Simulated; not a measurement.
Q: Db3+, configuration [Rn] 5f14 6d2. All-electron calculation, Dirac Kohn-Sham, PBE, spin-unpolarised, spherical densities, finite nucleus; open shells are shared between the two j in proportion to 2j + 1; Fermi nuclear charge, rms radius 5.96 fm (estimated from 0.836 A^(1/3) + 0.57 fm). Program: a radial shooting solver on a logarithmic mesh with Libxc functionals. Some entries of the table are withheld. Estimate them.

orbital,occ.,eigenvalue (hartree),<1/r> (bohr^-1),<r> (bohr)
1s1/2,2,-5920.404,159.1,0.01106
2s1/2,2,-1167.260,41.68,0.04547
2p1/2,2,-1133.433,41.91,0.03592
2p3/2,4,-855.1859,26.61,0.04810
3s1/2,2,-307.3886,14.85,0.1195
3p1/2,2,-291.2722,14.82,0.1111
3p3/2,4,-224.9997,10.75,0.1328
3d3/2,4,(1),10.65,0.1136
3d5/2,6,(2),9.961,0.1197
4s1/2,2,-84.97626,6.357,0.2570
4p1/2,2,-77.29560,6.262,0.2531
4p3/2,4,-58.91674,4.873,0.2937
4d3/2,4,-46.87650,4.703,0.2861
4d5/2,6,-43.71947,4.459,0.2974
4f5/2,6,-27.86311,(3),0.2781
4f7/2,8,-26.96157,(4),0.2834
5s1/2,2,-21.10042,2.910,0.5163
5p1/2,2,-17.81357,(5),0.5285
5p3/2,4,-12.84813,(6),0.6119
5d3/2,4,-8.04991,2.048,0.6598
5d5/2,6,-7.32635,1.948,0.6871
6s1/2,2,-4.04892,1.230,1.112
6p1/2,2,-3.00183,1.110,(7)
6p3/2,4,-2.15769,0.8819,(8)
5f5/2,6,(9),1.488,0.8851
5f7/2,8,(10),1.445,0.9106
6d3/2,0.8,-1.03948,0.6311,2.008
6d5/2,1.2,-0.97879,0.5956,2.115

A: 
(1) 3d3/2 eigenvalue (hartree): -199.7317
(2) 3d5/2 eigenvalue (hartree): -187.5339
(3) 4f5/2 <1/r> (bohr^-1): 4.233
(4) 4f7/2 <1/r> (bohr^-1): 4.142
(5) 5p1/2 <1/r> (bohr^-1): 2.802
(6) 5p3/2 <1/r> (bohr^-1): 2.263
(7) 6p1/2 <r> (bohr): 1.216
(8) 6p3/2 <r> (bohr): 1.467
(9) 5f5/2 eigenvalue (hartree): -1.91096
(10) 5f7/2 eigenvalue (hartree): -1.78807

The calculation behind this took 0.16 s on one thread (processor not recorded).
